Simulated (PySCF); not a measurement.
Stepwise substitution at one centre (In OCH3-N(CH3)2). All species are isolated molecules in the gas phase. One relaxed conformer stands for each flexible species; it need not be the lowest. Strings in code marks are SMILES.

All values below come from B3LYP-D3(BJ)/def2-TZVP // PBE0-D4/def2-SVP run with PySCF 2.14.0. All candidates: neutral, multiplicity 1. B3LYP has the VWN-RPA correlation part, as in Gaussian. Excitations are Tamm–Dancoff values on a coarser integration grid. The basis has no diffuse functions, so Rydberg states are missing or too high.

```
Item                                            Value
-------------------------------------------  --------
S1 excitation (TDA)                           3.22 eV
brightest of the four lowest singlets (TDA)   4.44 eV
HOMO                                         -5.61 eV
```

Q: Which member has these values?
(A) `C[N](C)[In]([N](C)C)[N](C)C`
(B) `C[O][In]([N](C)C)[N](C)C`
(C) `C[O][In]([O]C)[O]C`

A: B, `C[O][In]([N](C)C)[N](C)C`. The others give `C[N](C)[In]([N](C)C)[N](C)C`: 3.46 eV, 4.34 eV, -5.44 eV; `C[O][In]([O]C)[O]C`: 3.90 eV, 4.59 eV, -7.40 eV
